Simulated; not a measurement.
Computed with an electronic-structure code on PBE0-D4/def2-TZVP structures; ΔE is electronic, products minus reactants. CCSD(T)/CBS is the MP2 limit (def2-TZVPP, def2-QZVPP) plus CCSD(T) − MP2 in def2-TZVPP, frozen cores. Functionals use def2-TZVPP. B3LYP here is the variant with VWN-RPA as its local correlation; programs differ in this. Each species was taken in one conformer, which may not be the lowest.

Consider the ligand exchange at the Al–C bond: `[AlH2][CH]1O[SiH2][SiH2]1` + `NC#C[SiH3]` → `[AlH2][NH]C#C[SiH3]` + `C1O[SiH2][SiH2]1`.

(1) Is it downhill or uphill in electronic energy at CCSD(T)/CBS, and by how much? (Estimate.)

(2) What do these levels give: r2SCAN-D4, B3LYP-D4, B2PLYP, PBE, MP2/def2-TZVPP, CCSD/def2-TZVPP? (Estimate.)

Largest T1 diagnostic among the species: 0.014.

Results:

(1) The program gave: Downhill: ΔE = -113.2 kJ/mol.

(2) Computed: r2SCAN-D4 -110.9, B3LYP-D4 -113.0, B2PLYP -117.4, PBE -104.6, MP2/def2-TZVPP -117.0, CCSD/def2-TZVPP -117.4 kJ/mol.

From PBE to PBE0 (25 % exact exchange), in def2-TZVPP and without D4, ΔE moves by −3.4 kJ/mol. The D4 term adds +3.7 kJ/mol with B3LYP and +2.0 kJ/mol with PBE0; it sums over pairs of atoms, weighted by their polarisabilities, and B3LYP, whose exchange is more repulsive, gets the larger term. In def2-TZVPP, CCSD(T) changes the Hartree–Fock value by +13.1 kJ/mol (the triples alone add +2.4 kJ/mol) and MP2 changes it by +11.1 kJ/mol.

Wall times of runs on species here (9 to 12 atoms): PBE0-D4/def2-TZVPP single point (4 runs), 2.5 to 7 s each; r2SCAN-D4/def2-TZVPP single point (4 runs), 3.2 to 9 s each; PBE0-D4/def2-TZVP relaxation (4 runs), 18 to 73 s each; PBE0-D4/def2-TZVP vibrational analysis (3 runs), 2 to 3.1 min each. They ran on 2 to 4 threads of Arm Neoverse V1 or Intel Xeon 6975P-C. The hosts were shared with other jobs. The program was a development build.
